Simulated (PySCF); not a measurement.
C10H9F.
Atom-mapped SMILES: `[F:1][CH2:2][C:3]1=[CH:4][CH2:5][c:6]2[cH:7][cH:8][cH:9][cH:10][c:11]21` (hydrogens: H12, H13 on C2; H14 on C4; H15, H16 on C5; H17 on C7; H18 on C8; H19 on C9; H20 on C10)

Torsions of this conformer, `[F:1][CH2:2][C:3]1=[CH:4][CH2:5][c:6]2[cH:7][cH:8][cH:9][cH:10][c:11]21`: F1–C2–C3–C4 1°.

The closed-shell ground state was solved at several levels (PySCF, density fitting, gas phase, non-relativistic). The structure is a single PBE0-D3(BJ)/def2-SVP conformer in the gas phase; no vibrational or solvent corrections.

```tsv
level	basis functions	total energy (Eh)	HOMO (eV)	LUMO (eV)	gap (eV)	dipole (D)
CAM-B3LYP/def2-SVPD	295	-485.7360	-7.61	0.22	7.83	1.46
PBE0/pcSseg-1	232	-485.7003	-6.44	-0.81	5.63	1.36
B3LYP/pcJ-1	387	-486.3275	-6.21	-0.97	5.24	1.36
```

Q: What might PBE0/pcSseg-2 (522 basis functions) give for the same quantities?

A: Total energy -485.9330 Eh, HOMO -6.42 eV, LUMO -0.83 eV, gap 5.59 eV, dipole 1.32 D.

Q: Over all these levels, which gives the widest orbital gap and which the narrowest?

A: CAM-B3LYP/def2-SVPD (range-separated hybrid) has the widest, 7.83 eV, and B3LYP/pcJ-1 (global hybrid, 20 % exact exchange) the narrowest, 5.24 eV. Functional and basis both differ between the two, so the spread mixes both effects.

Q: How far do the dipole and the HOMO energy spread over the levels?

A: The dipole runs from 1.32 to 1.46 D (mean 1.38 D) and the HOMO from -7.61 to -6.21 eV.

Wall time of the runs with 20 atoms in the input: PBE0/pcSseg-1 NMR shielding, 62 s; TDDFT CAM-B3LYP/def2-SVPD, 2.7 min; B3LYP/pcJ-1 indirect spin-spin coupling, 3.4 min; PBE0/pcSseg-2 NMR shielding, 3.9 min. They ran on one thread of Arm Neoverse V2. This isn't a like-for-like benchmark. The hosts were shared with other jobs, which can slow a run.
